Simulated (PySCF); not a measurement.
Metal series [M(H2O)6]3+, each in one or more spin states. Isolated molecules, 0 K electronic values unless said otherwise. One relaxed conformer stands for each flexible species; it need not be the lowest. Multiplicities are imposed; where one is given, others were not computed.

Computed with PySCF with PBE-D3(BJ)/def2-TZVP // r2SCAN-D4/def2-SVP. All candidates: charge +3, multiplicity 1. 

```
Quantity          Result
-------------  ---------
HOMO           -20.32 eV
LUMO           -17.81 eV
HOMO–LUMO gap    2.51 eV
```

### Question
Name which member has these values.
(A) [Ir(H2O)6]3+
(B) [Sc(H2O)6]3+
(C) [Rh(H2O)6]3+

### Answer
C, [Rh(H2O)6]3+. The others give [Sc(H2O)6]3+: -21.67 eV, -16.13 eV, 5.54 eV; [Ir(H2O)6]3+: -19.62 eV, -16.56 eV, 3.06 eV
